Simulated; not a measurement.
System: Ge$_{2}$, charge 0, triplet. Ge2 (SMILES [Ge]=[Ge], triplet).
B3LYP-D3(BJ)/def2-TZVP minimum from the program:
```xyz
2

Ge     0.0000     0.0000    -1.2033
Ge     0.0000     0.0000     1.2033
```
Charge 0, spin multiplicity 3.

Wanted: atomisation energy (electronic, to ground-state atoms), in kJ/mol. Open shells are spin-unrestricted; no spin-orbit coupling. Correlated methods leave the cores frozen (noble-gas shells, and filled d and f shells in the p block). No relativity. CBS(X,Y): correlation extrapolated as X^-3, Hartree-Fock from the larger set (Q,5: extrapolated as (X+1)exp(-9√X)). A bracket is a step between two methods taken in the basis named. Double hybrids freeze cores in their MP2 part.

CCSD(T)/CBS(cc-pVQZ,cc-pV5Z) + [CCSDT(Q) - CCSD(T)]/cc-pVQZ + [CCSDTQ - CCSDT(Q)]/cc-pVDZ gives 276.5 kJ/mol.

### Question
How far off this value is PBE/def2-TZVPD, in which direction, and which of these levels come nearer: B3LYP/def2-TZVPD, PBE0/def2-TZVPD, wB97M-V/def2-TZVPD, B2PLYP/def2-TZVPD, CCSD(T)/CBS(cc-pVQZ,cc-pV5Z)?

### Answer
PBE gives 311.5 kJ/mol, 35.0 kJ/mol above it. Differences of the others: B3LYP/def2-TZVPD 9.0; PBE0/def2-TZVPD 11.4; wB97M-V/def2-TZVPD -7.3; B2PLYP/def2-TZVPD -2.0; CCSD(T)/CBS(cc-pVQZ,cc-pV5Z) -3.2 kJ/mol. Nearer than PBE: B3LYP/def2-TZVPD, PBE0/def2-TZVPD, wB97M-V/def2-TZVPD, B2PLYP/def2-TZVPD, CCSD(T)/CBS(cc-pVQZ,cc-pV5Z).
